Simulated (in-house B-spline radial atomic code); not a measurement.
## Cm75+: [Ar] 3d3

All numbers are computed (Dirac-Hartree-Fock, average of configuration; Fermi nucleus of rms radius 5.81532 fm) with an all-electron radial atomic-structure program (B-spline basis), not measured.

Z_r = [3n² - l(l+1)]/(2<r>); Z_e = n√(-2ε); the last column is Slater's effective charge. Values are occupation-weighted means over j. An effective charge above Z reflects the relativistic contraction of the inner shells.

```
shell  electrons   ε (eV)  <r> (bohr)     Z_r    Z_e  Slater
   1s          2  -135480      0.0128  117.15  99.79   95.70
   2s          2   -30814     0.05254  114.19  95.18   91.85
   2p          6   -26786     0.04932  101.39  88.74   91.85
   3s          2   -11843       0.132  102.31  88.51   84.75
   3p          6   -10665       0.134   93.25  83.99   84.75
   3d          3  -9683.2      0.1217   86.28  80.03   77.30
```

The least bound orbital is 3d5/2 at -9580 eV, while the most diffuse is 3p3/2 (<r> = 0.1395 bohr against 0.1236 bohr): energy order and size order differ.

Spin-orbit splittings of the orbital energies (j = l + 1/2 above j = l - 1/2 when positive): 2p 4806 eV, 3p 1252 eV, 3d 257.1 eV.

For the 1s electron the small component carries 14.1 % of the norm, the zero-frequency Breit interaction raises the level by 586.9 eV, self-energy by 417.4 eV, and vacuum polarisation lowers it by 111 eV.

The density falls to 0.001 bohr⁻³ at 0.4561 bohr; Σ<r²> = 0.24259 bohr² gives, by the non-relativistic formula and without the paramagnetism of open shells, a Langevin diamagnetic susceptibility of -0.1921×10⁻⁶ cm³/mol.

A run of the calculation behind this took 0.5 s on one thread (processor not recorded).
